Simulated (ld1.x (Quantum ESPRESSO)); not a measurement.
**plutonium: ultrasoft pseudisation with PBE, fully relativistic reference atom.**

ld1.x (Quantum ESPRESSO) 7.5 input, shortened:

```
&input
   title='Pu', zed=94., rel=2, dft='PBE', iswitch=3,
   config='[Rn] 5f6 6d0 7s1 7p1', rel_dist='average'
 /
 &inputp
   pseudotype=3, tm=.true., lloc=-1, rcloc=1.40,
   nlcc=.false.
 /
8
6S  1  0   2.00   0.00  1.80  2.05  0.0
7S  2  0   1.00   0.00  1.80  2.05  0.0
6P  2  1   6.00   0.00  3.10  3.40  0.0
7P  3  1   1.00   0.00  3.10  3.40  0.0
6D  3  2   0.00   0.00  2.40  2.55  0.0
6D  3  2   0.00   1.05  2.40  2.55  0.0
5F  4  3   6.00   0.00  0.95  1.10  0.0
5F  4  3   0.00   1.00  0.95  1.10  0.0
 &test
   configts(1)='5f6 6s2 6p6 6d0 7s1 7p1'
 /
```

Open shells are filled in proportion to 2j + 1 (rel_dist='average').

All-electron outer shells of the reference configuration (PBE, scalar-relativistic, ld1.x):

| shell | level (eV) | outermost node (bohr) | outermost maximum (bohr) |
| --- | --- | --- | --- |
| 5p | -224.48 | 0.39 | 0.67 |
| 5d | -107.46 | 0.41 | 0.76 |
| 6s | -50.58 | 0.75 | 1.29 |
| 6p | -23.94 | 0.85 | 1.56 |
| 7s | -4.79 | 1.69 | 3.43 |
| 5f | -3.48 | 0.42 | 0.99 |
| 6d | -2.45 | 1.03 | 2.42 |
| 7p | -1.67 | 2.17 | 5.05 |

Problem. Is a potential produced?

Solution. No. ld1.x (Quantum ESPRESSO) 7.5 stopped with "chargeps: negative rho": the pseudo-density turned negative during the self-consistent test, most likely because a state had been found with a wrong node count and its wave set to zero before. Before that it printed "Warning: n=2, l=1 expected 0 nodes, found 1".

Timing: the run behind this lasted 1.5 s of wall time on one thread (processor not recorded).
